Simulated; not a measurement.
Hf+, configuration [Kr] 4d10 4f14 5s2 5p5 5d1 6s2 6p1 (not the ground configuration).

Method: scalar-relativistic Kohn-Sham, MS2 meta-GGA, spin-polarised, spherical densities, finite nucleus; open shells are filled with parallel spins first (spin-orbit coupling, left out, can overturn this in heavy ions); meta-GGA in the generalised Kohn-Sham scheme; Fermi nuclear charge, rms radius 5.347 fm; computed with a radial shooting solver on a logarithmic mesh with Libxc functionals.

Energy parts (eV):
| part | energy |
|---|---|
| total | -410184.22 |
| kinetic | 449324.14 |
| electron-nucleus | -1010716.69 |
| Hartree | 159534.38 |
| exchange-correlation | -8326.05 |

Orbitals (lengths in bohr, moments of r in powers of bohr; r(max) is where P^2 peaks; r(90%) holds 90 % of the orbital's charge):
| orbital | occ. | eigenvalue (eV) | r(90%) | <r^2> | r(max) |
|---|---|---|---|---|---|
| 1s up | 1 | -65332.23 | 0.0345 | 0.0004949 | 0.01190 |
| 1s down | 1 | -65332.13 | 0.0345 | 0.0004949 | 0.01190 |
| 2s up | 1 | -11196.23 | 0.125 | 0.007633 | 0.06801 |
| 2s down | 1 | -11196.17 | 0.125 | 0.007633 | 0.06801 |
| 2p up | 3 | -9828.048 | 0.117 | 0.006284 | 0.05569 |
| 2p down | 3 | -9827.943 | 0.117 | 0.006284 | 0.05569 |
| 3s up | 1 | -2569.293 | 0.305 | 0.04964 | 0.1919 |
| 3s down | 1 | -2569.240 | 0.305 | 0.04964 | 0.1919 |
| 3p up | 3 | -2159.001 | 0.312 | 0.05035 | 0.1896 |
| 3p down | 3 | -2158.927 | 0.312 | 0.05035 | 0.1896 |
| 3d up | 5 | -1674.520 | 0.294 | 0.04189 | 0.1548 |
| 3d down | 5 | -1674.421 | 0.294 | 0.04189 | 0.1548 |
| 4s up | 1 | -533.5134 | 0.671 | 0.2471 | 0.4375 |
| 4s down | 1 | -533.3759 | 0.671 | 0.2472 | 0.4375 |
| 4p up | 3 | -398.7360 | 0.723 | 0.2813 | 0.4582 |
| 4p down | 3 | -398.6114 | 0.723 | 0.2813 | 0.4584 |
| 4d up | 5 | -224.5922 | 0.804 | 0.3323 | 0.4712 |
| 4d down | 5 | -224.4178 | 0.803 | 0.3318 | 0.4712 |
| 5s up | 1 | -83.7288 | 1.62 | 1.422 | 1.013 |
| 5s down | 1 | -82.2944 | 1.61 | 1.414 | 1.010 |
| 5p up | 3 | -51.6058 | 1.91 | 1.944 | 1.149 |
| 5p down | 2 | -49.9640 | 1.91 | 1.937 | 1.146 |
| 4f up | 7 | -33.5596 | 1.13 | 0.5780 | 0.4551 |
| 4f down | 7 | -33.0992 | 1.12 | 0.5661 | 0.4548 |
| 5d up | 1 | -15.4515 | 3.02 | 4.464 | 1.543 |
| 6s up | 1 | -14.6064 | 4.20 | 9.541 | 2.600 |
| 5d down | 0 | -13.7356 | 3.08 | 4.597 | 1.543 |
| 6s down | 1 | -13.4485 | 4.26 | 9.800 | 2.625 |
| 6p up | 1 | -8.7612 | 5.30 | 15.03 | 3.238 |
| 6p down | 0 | -7.6742 | 5.44 | 15.64 | 3.177 |
| 7s up | 0 | -3.8124 | 9.62 | 51.26 | 6.297 |

The highest occupied level is 6p up at -8.761 eV. The configuration is held as typed, so some empty levels lie below it. Summed over all electrons, <r^2> = 65.76 bohr^2, which gives a Langevin (diamagnetic) susceptibility term of -52.1 x 10^-6 cm^3/mol. Spin moment in Bohr magnetons: 3.

The calculation behind this took 0.34 s on one thread (processor not recorded).
